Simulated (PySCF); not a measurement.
Calculation: PBE0-D3(BJ)/def2-TZVP // PBE0-D3(BJ)/def2-SVP run with PySCF. Gas-phase values, no solvent. One relaxed conformer stands for a flexible species; it need not be the lowest. Excitations are Tamm–Dancoff values on a coarser integration grid. The basis has no diffuse functions, so Rydberg states are missing or too high.

Reference species (SMILES): `c1cccc2-c(c1)cc(c2)B` (neutral, multiplicity 1).

```yaml
T1 excitation (TDA): 1.58 eV
HOMO: -5.92 eV
```

Changed species: `c12ccc(B)c-2ccccc1`.

Predict the effect on the T1 excitation (TDA) and HOMO.

the T1 excitation (TDA) increases by 0.64 eV, to 2.22 eV; the HOMO falls by 0.27 eV, to -6.19 eV.
